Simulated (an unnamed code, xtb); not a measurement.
Relative energy of two structures of CH10AlBSi2

We compare I, a singlet given by its coordinates, with II, a singlet given by its coordinates. Both are isolated molecules in the gas phase, relaxed with B3LYP/6-31G*.

I (Å):

```xyz
15

C    -0.4003   -0.1011   -0.9447
Al   -0.9902   -1.9086   -0.4845
B     0.7963   -3.0940    0.0219
Si    2.4082   -1.8862   -0.3034
Si    1.4280   -0.0970   -1.4925
H     0.0247   -2.5083    0.8535
H     0.8940   -4.2179    0.4177
H     3.4910   -2.5395   -1.0960
H     3.0212   -1.4189    0.9770
H     2.0525    1.2484   -1.3224
H     1.4611   -0.4152   -2.9533
H    -1.0485    0.3701   -1.6937
H    -0.4921    0.5040   -0.0290
H     0.1337   -3.1704   -1.0680
H    -2.4348   -2.5410   -0.3957
```

Close contacts (Å): C1–Al2 1.96, C1–Si5 1.91, Al2–B3 2.20, B3–Si4 2.04, Si4–Si5 2.36, C1–H12 1.10, C1–H13 1.10, Al2–H6 1.78, Al2–H14 1.79, Al2–H15 1.58, B3–H6 1.28, B3–H7 1.20, B3–H14 1.28, Si4–H8 1.49, Si4–H9 1.49, Si5–H10 1.49, Si5–H11 1.50.

II (Å):

```yaml
atoms:
  - { symbol: C, position_ang: [-1.4478, 1.0257, -1.7004] }
  - { symbol: Al, position_ang: [0.4664, 1.2698, -1.0865] }
  - { symbol: B, position_ang: [-2.1290, 0.1206, -0.6875] }
  - { symbol: Si, position_ang: [-0.7857, 0.3090, -3.3005] }
  - { symbol: Si, position_ang: [1.6849, -0.4574, 0.1706] }
  - { symbol: H, position_ang: [-2.9434, 0.5534, 0.0794] }
  - { symbol: H, position_ang: [-1.8288, -1.0390, -0.5968] }
  - { symbol: H, position_ang: [-1.8725, 2.0271, -1.8276] }
  - { symbol: H, position_ang: [-1.0910, 1.1342, -4.4945] }
  - { symbol: H, position_ang: [-1.0771, -1.1247, -3.5299] }
  - { symbol: H, position_ang: [0.7382, 0.3776, -3.1510] }
  - { symbol: H, position_ang: [1.0573, 2.7049, -1.4265] }
  - { symbol: H, position_ang: [1.4096, -1.8308, -0.3418] }
  - { symbol: H, position_ang: [1.2921, -0.4406, 1.6113] }
  - { symbol: H, position_ang: [3.1613, -0.2467, 0.1173] }
```

Close contacts (Å): C1–Al2 2.03, C1–B3 1.52, C1–Si4 1.87, Al2–Si4 2.72, Al2–Si5 2.46, C1–H8 1.10, Al2–H12 1.59, B3–H6 1.20, B3–H7 1.20, Si4–H9 1.48, Si4–H10 1.48, Si4–H11 1.53, Si5–H13 1.49, Si5–H14 1.49, Si5–H15 1.49.

Question: Estimate E(II) − E(I) at the level CCSD(T)/def2-SVP + ΔMP2/def2-TZVPP.

Answer: Calculated at CCSD(T)/def2-SVP + ΔMP2/def2-TZVPP: E(II) − E(I) = +0.849 eV, so structure I lies lower.

How the difference moves with the method:

| level | geometry | E(II) − E(I) (eV) | departure from the last row (eV) | job, with rough time for the two |
| --- | --- | --- | --- | --- |
| B3LYP/6-31G* | B3LYP/6-31G* | +0.680 | −0.169 | optimisation, 3.4 min |
| HF/def2-SVP | B3LYP/6-31G* | +0.392 | −0.456 | part of the CCSD(T) run |
| MP2/def2-SVP | B3LYP/6-31G* | +0.891 | +0.042 | part of the CCSD(T) run |
| CCSD(T)/def2-SVP | B3LYP/6-31G* | +0.843 | −0.006 | single point |
| CCSD(T)/def2-SVP + ΔMP2/def2-TZVPP | B3LYP/6-31G* | +0.849 |  | single point, 51 s |

The levels shown agree on the order. The largest departure from CCSD(T)/def2-SVP + ΔMP2/def2-TZVPP is that of HF/def2-SVP, 0.456 eV. Levels run at GFN2-xTB geometries aren't shown. The last row adds to CCSD(T) the change of the MP2 difference between the two basis sets, here +0.006 eV.

With harmonic frequencies from B3LYP/6-31G* (ideal gas, rigid rotor, one conformer each, 298.15 K, 1 atm): the zero-point term adds −0.143 eV; ΔH is +0.757 and ΔG +0.614 eV.

The correlated steps freeze 17 core orbitals. Codes used: unnamed code; the last row on 2 threads of Arm Neoverse V2 on a shared host.
